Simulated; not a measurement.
Values are calculated unless marked as measured or tabulated.
Ho V, 63 electrons, occupied as [Kr] 4d10 4f9 5s1 5p6 5f1 (not the ground configuration).

Code: a radial shooting solver on a logarithmic mesh with Libxc functionals. Model: scalar-relativistic Kohn-Sham, r2SCAN, spin-polarised, spherical densities, finite nucleus; open shells are filled with parallel spins first (spin-orbit coupling, left out, can overturn this in heavy ions); meta-GGA in the generalised Kohn-Sham scheme; Fermi nuclear charge, rms radius 5.2022 fm.

Energy parts (eV):
total: -343146.51
kinetic: 371076.45
electron-nucleus: -836971.01
Hartree: 130056.61
exchange-correlation: -7308.57

Orbitals (lengths in bohr, moments of r in powers of bohr; r(max) is where P^2 peaks):
orbital	occ.	eigenvalue (eV)	r(max)
1s up	1	-55632.54	0.01311
1s down	1	-55632.41	0.01311
2s up	1	-9382.442	0.07458
2s down	1	-9382.375	0.07459
2p up	3	-8316.208	0.06061
2p down	3	-8316.114	0.06061
3s up	1	-2156.919	0.2110
3s down	1	-2153.833	0.2110
3p up	3	-1829.445	0.2076
3p down	3	-1826.347	0.2075
3d up	5	-1413.315	0.1699
3d down	5	-1410.901	0.1697
4s up	1	-485.3935	0.4835
4s down	1	-478.7344	0.4836
4p up	3	-376.7741	0.5049
4p down	3	-370.1583	0.5048
4d up	5	-229.3459	0.5218
4d down	5	-222.6725	0.5218
4f up	7	-67.6719	0.5142
4f down	2	-61.1677	0.5158
5s up	1	-108.6622	1.101
5s down	0	-104.0087	1.115
5p up	3	-80.0717	1.227
5p down	3	-76.5366	1.247
5f up	1	-19.0578	3.003

The highest occupied level is 5f up at -19.058 eV. The configuration is held as typed, so some empty levels lie below it. The electron density at the nucleus is 8.466e+05 e/bohr^3 (large components only). The spin density at the nucleus is 438.2 e/bohr^3 (1s 2.2, 2s 0.3, 3s -19.9, 4s 7.5, 5s 448.1). Summed over all electrons, <r^2> = 40.98 bohr^2, which gives a Langevin (diamagnetic) susceptibility term of -32.5 x 10^-6 cm^3/mol. The density falls to 0.001 e/bohr^3 at r = 4.21 bohr.

Time and hardware: the run behind this needed 0.2 s on one thread (processor not recorded).
